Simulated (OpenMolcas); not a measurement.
# Pa4+ in Cs2NaYF6

Pa4+ with its 6 nearest fluoride ions at 2.178 Å, on the Y site of Cs2NaYF6 (a = 9.075 Å, distance in the model lattice 2.178 Å). The rest of the host is ab initio model potentials to 7.6 Å, with orthogonalisation functions on the cations behind the ligands, and point charges beyond; the distance is set by hand and nothing relaxes, and no local charge compensation is placed. Ligand basis ANO-RCC-VDZP.
```
Pa    0.0000    0.0000    0.0000
F     2.1780    0.0000    0.0000
F     0.0000    2.1780    0.0000
F    -2.1780    0.0000    0.0000
F     0.0000   -2.1780    0.0000
F     0.0000    0.0000    2.1780
F     0.0000    0.0000   -2.1780
```

```yaml
Program: OpenMolcas 26.06
Method: "SS-CASPT2, IPEA 0.25 Eh, imaginary shift 0.1 Eh (closed shells correlated: 6s 6p and the ligand valence shells)"
Basis: ANO-RCC-VDZP [8s7p5d3f1g]
Scalar_Hamiltonian: DKH2, point nucleus
Active_space: 1 electron in 7 orbitals (5f)
State_averaging: 2S+1 = 2 odd, 7 roots
Spin-orbit_coupling: RASSI with atomic mean-field integrals over the reference wave functions
```

The lowest spin-free states (labels of O, the rotations of Oh), above the lowest:

| State | Degeneracy | E (cm-1) | Free-ion L (%) |
| --- | --- | --- | --- |
| 2A2 | 1 | 0 | F (100) |
| 2T2 | 3 | 2700 | F (100) |
| 2T1 | 3 | 8470 | F (100) |

The lowest levels with spin-orbit coupling:

| E (cm-1) | Degeneracy | Label | 2S+1 | J | |mJ| (%) | g |
| --- | --- | --- | --- | --- | --- | --- |
| 0 | 2 | Γ7 | 2 | 2.65 | 3/2 (80) | 0.87 0.87 0.87 |
| 3810 | 4 | Γ8 | 2 | 2.75 | 1/2 (44) |  |
| 6130 | 2 | Γ7 | 2 | 3.54 | 5/2 (73) | 2.84 2.84 2.84 |
| 11010 | 4 | Γ8 | 2 | 3.28 | 3/2 (32) |  |
| 12700 | 2 | Γ6 | 2 | 3.41 | 1/2 (59) | 2.45 2.45 2.45 |

Powder χT (cm3 K/mol): 0.0722 at 2 K, 0.0743 at 10 K, 0.0844 at 50 K, 0.0971 at 100 K, 0.123 at 200 K, 0.148 at 300 K. The effective moment at 300 K is 2.828 √(χT) = 1.09 μB.

Hund's rules give f1 the level 2F5/2 with g = 0.857, so an isolated free-ion multiplet has χT = g² J(J+1) / 8 = 0.804 cm3 K/mol. The computed 0.148 at 300 K differs by -82 %, through the field's splitting, the mixing of terms and any other multiplet in reach.

Stevens parameters of the J = 5/2 multiplet, which is 3805 cm-1 wide (cm-1, z along the main axis): B40 = 9.698e+00, B44 = 5.824e+01.

Roots that are degenerate in the reference are averaged as groups; the widest CASPT2 spread within a group is 21 cm-1 (the 3-fold group of multiplicity 2 near 8470 cm-1 above the lowest state of its run). Shifts and gaps below about the spread of the groups concerned are not significant. Over all roots computed the reference weight is 0.72 to 0.73; a low but even weight reflects the number of correlated electrons. Splittings of an f shell from a small cluster at a set distance can be off by tens of per cent, mostly too small. No measured value stands beside these numbers; the geometry was set by hand and not optimised.

Time and hardware: the OpenMolcas run behind this (15 atoms in its input) took 39 s on one thread of Arm Neoverse V2. The command was `OMP_NUM_THREADS=1 MOLCAS_MEM=2457 MOLCAS_PROJECT=a pymolcas a.inp > a.log`. The machine was shared, so the time is rough.
